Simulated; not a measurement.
Reactions of `[SiH3][AlH][PH2]`.

Isolated molecules relaxed with PBE0-D4/def2-TZVP; ΔE leaves out vibrations. CBS: MP2 limit from def2 TZ/QZ plus the TZ coupled-cluster correction, frozen cores. This one scheme is used for every species. Functionals use def2-TZVPP. def2 core potentials past Kr. For Ge, Sn, Te outer-core shells are correlated without core-valence functions, which leaves a few kJ/mol of doubt a bond. Scalar relativity is left out up to krypton. Each species was taken in one conformer, which may not be the lowest. Close contacts that the SMILES don't draw, and that count in the energies: Al···S 2.55 Å in `F[CH](S)[AlH][SiH3]`.

```json
{"reaction": "`[SiH3][AlH][PH2]` + `FCS` → `F[CH](S)[AlH][SiH3]` + PH₃", "MP2/CBS(def2) (kJ/mol)": "47", "ωB97M-V (kJ/mol)": "41", "HF/CBS(def2) (kJ/mol)": "69", "CCSD(T)/CBS(def2) (kJ/mol)": "47"}
{"reaction": "`[SiH3][AlH][PH2]` + `C[SiH2][GeH2][CH3]` → `C[SiH2][GeH2][PH2]` + `[CH3][AlH][SiH3]`", "MP2/CBS(def2) (kJ/mol)": "11", "ωB97M-V (kJ/mol)": "8", "HF/CBS(def2) (kJ/mol)": "12", "CCSD(T)/CBS(def2) (kJ/mol)": "13"}
{"reaction": "`[SiH3][AlH][PH2]` + HCl → `[SiH3][AlH][Cl]` + PH₃", "MP2/CBS(def2) (kJ/mol)": "-121", "ωB97M-V (kJ/mol)": "-122", "HF/CBS(def2) (kJ/mol)": "-138", "CCSD(T)/CBS(def2) (kJ/mol)": "-117"}
{"reaction": "`[SiH3][AlH][PH2]` + `OB(F)F` → `FB(F)OP` + `[AlH2][SiH3]`", "MP2/CBS(def2) (kJ/mol)": "90", "ωB97M-V (kJ/mol)": "78", "HF/CBS(def2) (kJ/mol)": "59", "CCSD(T)/CBS(def2) (kJ/mol)": "87"}
{"reaction": "`[SiH3][AlH][PH2]` + `C[SiH](O)[SnH3]` → `[SiH3][AlH][SnH3]` + `C[SiH](O)P`", "MP2/CBS(def2) (kJ/mol)": "1", "ωB97M-V (kJ/mol)": "1", "HF/CBS(def2) (kJ/mol)": "-2", "CCSD(T)/CBS(def2) (kJ/mol)": "1"}
{"reaction": "`[SiH3][AlH][PH2]` + `[SH][SnH2][SH]` → `[SiH3][AlH][SH]` + `[PH2][SnH2][SH]`", "MP2/CBS(def2) (kJ/mol)": "-50", "ωB97M-V (kJ/mol)": "-49", "HF/CBS(def2) (kJ/mol)": "-47", "CCSD(T)/CBS(def2) (kJ/mol)": "-48"}
{"reaction": "`[SiH3][AlH][PH2]` + `[SiH3]S` → `[SiH3][AlH][S][SiH3]` + PH₃", "MP2/CBS(def2) (kJ/mol)": "-85", "ωB97M-V (kJ/mol)": "-81", "HF/CBS(def2) (kJ/mol)": "-78", "CCSD(T)/CBS(def2) (kJ/mol)": "-80"}
{"reaction": "`[SiH3][AlH][PH2]` + `C[SiH2]O` → `C[SiH2]OP` + `[AlH2][SiH3]`", "MP2/CBS(def2) (kJ/mol)": "70", "ωB97M-V (kJ/mol)": "61", "HF/CBS(def2) (kJ/mol)": "41", "CCSD(T)/CBS(def2) (kJ/mol)": "69"}
{"reaction": "`[SiH3][AlH][PH2]` + `O[SiH2]F` → `F[SiH2]OP` + `[AlH2][SiH3]`", "MP2/CBS(def2) (kJ/mol)": "76", "ωB97M-V (kJ/mol)": "66", "HF/CBS(def2) (kJ/mol)": "44", "CCSD(T)/CBS(def2) (kJ/mol)": "73"}
{"reaction": "`[SiH3][AlH][PH2]` + H₂Te → `P[TeH]` + `[AlH2][SiH3]`", "MP2/CBS(def2) (kJ/mol)": "18", "ωB97M-V (kJ/mol)": "24", "HF/CBS(def2) (kJ/mol)": "18", "CCSD(T)/CBS(def2) (kJ/mol)": "23"}
```

Largest T1 diagnostic: 0.014, for `[SiH3][AlH][PH2]`.

Wall times of runs on species here (2 to 14 atoms): PBE0-D4/def2-TZVPP single point (26 runs), 0.2 to 17 s each on 2 to 4 threads, plus one NVIDIA H100 GPU for one of the runs; B97M-V/def2-TZVPP single point (21 runs), 0.7 to 19 s each on 2 to 4 threads; wB97M-V/def2-TZVPP single point (26 runs), 0.8 to 51 s each on 2 to 4 threads, plus one NVIDIA H100 GPU for one of the runs; PBE0-D4/def2-TZVP relaxation (26 runs), 0.65 s to 2.7 min each on 2 to 4 threads, plus one NVIDIA H100 GPU for one of the runs; CCSD(T)/def2-TZVPP single point (26 runs), 0.25 s to 12 min each on 2 to 4 threads, plus one NVIDIA H100 GPU for one of the runs; PBE0-D4/def2-TZVP vibrational analysis (21 runs), 1.5 s to 2.8 min each on 2 to 4 threads. They ran on various AMD EPYC, Arm Neoverse and Intel Xeon processors (where recorded). Some hosts and some GPUs were shared, and the program was a development build.
